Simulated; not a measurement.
Reactions of BH3O3 (`OB(O)O`).

Program: an electronic-structure code. Geometries: PBE0-D4/def2-TZVP. ΔE: electronic, gas phase. CCSD(T)/CBS adds triple-zeta CCSD(T) − MP2 to the extrapolated MP2 energy (def2 sets, frozen cores). This one scheme is used for every species. DFT in def2-TZVPP. Elements past krypton have def2 core potentials. For Br, Ge, Sb, Te outer-core shells are correlated without core-valence functions, which leaves a few kJ/mol of doubt a bond. Scalar relativity is left out up to krypton. One conformer a species, not always the lowest.

```json
{"reaction": "`OB(O)O` + CH₃OH → `COB(O)O` + H₂O", "r2SCAN-D4 (kJ/mol)": "-1", "ωB97X-V (kJ/mol)": "-2"}
{"reaction": "`OB(O)O` + H–F → `OB(O)F` + H₂O", "r2SCAN-D4 (kJ/mol)": "-18", "ωB97X-V (kJ/mol)": "-17"}
{"reaction": "`OB(O)O` + `F[Si]Br` → `OB(O)Br` + `O[Si]F`", "r2SCAN-D4 (kJ/mol)": "33", "ωB97X-V (kJ/mol)": "26"}
{"reaction": "`OB(O)O` + `[F][Zn][O][SiH3]` → `OB(O)[O][Zn][F]` + `O[SiH3]`", "r2SCAN-D4 (kJ/mol)": "20", "ωB97X-V (kJ/mol)": "22"}
{"reaction": "`OB(O)O` + `[CH3][AlH][GeH2][CH3]` → `[CH3][GeH2][B](O)O` + `[CH3][AlH][OH]`", "r2SCAN-D4 (kJ/mol)": "22", "ωB97X-V (kJ/mol)": "21"}
{"reaction": "`OB(O)O` + `[NH2][GeH2][Si](N)(F)F` → `[NH2][GeH2][B](O)O` + `N[Si](O)(F)F`", "r2SCAN-D4 (kJ/mol)": "23", "ωB97X-V (kJ/mol)": "24"}
{"reaction": "`OB(O)O` + `C[SiH2][S][SbH2]` → `C[SiH2]SB(O)O` + `[OH][SbH2]`", "r2SCAN-D4 (kJ/mol)": "116", "ωB97X-V (kJ/mol)": "112"}
{"reaction": "`OB(O)O` + `F[Si](F)(F)O[Si](Cl)(Cl)Cl` → `OB(O)O[Si](Cl)(Cl)Cl` + `O[Si](F)(F)F`", "r2SCAN-D4 (kJ/mol)": "10", "ωB97X-V (kJ/mol)": "9"}
{"reaction": "`OB(O)O` + `FC(F)(F)[TeH]` → `OB(O)[Te]C(F)(F)F` + H₂O", "r2SCAN-D4 (kJ/mol)": "77", "ωB97X-V (kJ/mol)": "78"}
{"reaction": "`OB(O)O` + `[CH3][Al]([CH3])[OH]` → `[CH3][Al]([CH3])[O]B(O)O` + H₂O", "r2SCAN-D4 (kJ/mol)": "-5", "ωB97X-V (kJ/mol)": "-6"}
```

Task: Give the CCSD(T)/CBS values in the same order. (Estimate.)

Result: The calculation gave: -5, -15, 29, 22, 19, 18, 120, 11, 70, -10 kJ/mol.

Largest T1 diagnostic: 0.017, for `[F][Zn][O][SiH3]`.

Wall times of runs on species here (2 to 15 atoms): PBE0-D4/def2-TZVPP single point (28 runs), 0.15 to 6.5 s each on 2 to 4 threads, plus one NVIDIA H100 GPU for 6 of the runs; PBE0-D4/def2-TZVP vibrational analysis (20 runs), 0.8 s to 4.7 min each on 2 to 4 threads, plus one NVIDIA H100 GPU for one of the runs. They ran on various AMD EPYC, Arm Neoverse and Intel Xeon processors (where recorded). Some hosts and some GPUs were shared with other jobs. The program was a development build.
